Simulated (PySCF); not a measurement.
PySCF input:

```python
from pyscf import gto, scf, dft

mol = gto.M(
    atom='''
    F    -0.00000000   -0.00000000   -1.19889826
    B     0.00000000    0.00000000    0.08714772
    O     0.00000000    0.00000000    1.29429322
    ''',
    basis='def2-tzvpd',
    charge=0,
    spin=0,
    verbose=4,
)

mf = dft.RKS(mol, xc='tpssh').density_fit(auxbasis='def2-universal-jkfit')
mf.grids.level = 3
mf.conv_tol = 1e-9
mf.max_cycle = 100
mf.max_memory = 1500
mf.kernel()
if not mf.converged:
    mf = mf.newton()
    mf.kernel(mf.make_rdm1())
mf.analyze()
```

**Question.** Predict the final energy.

**Answer.** -200.08623 Eh (TPSSh/def2-TZVPD).
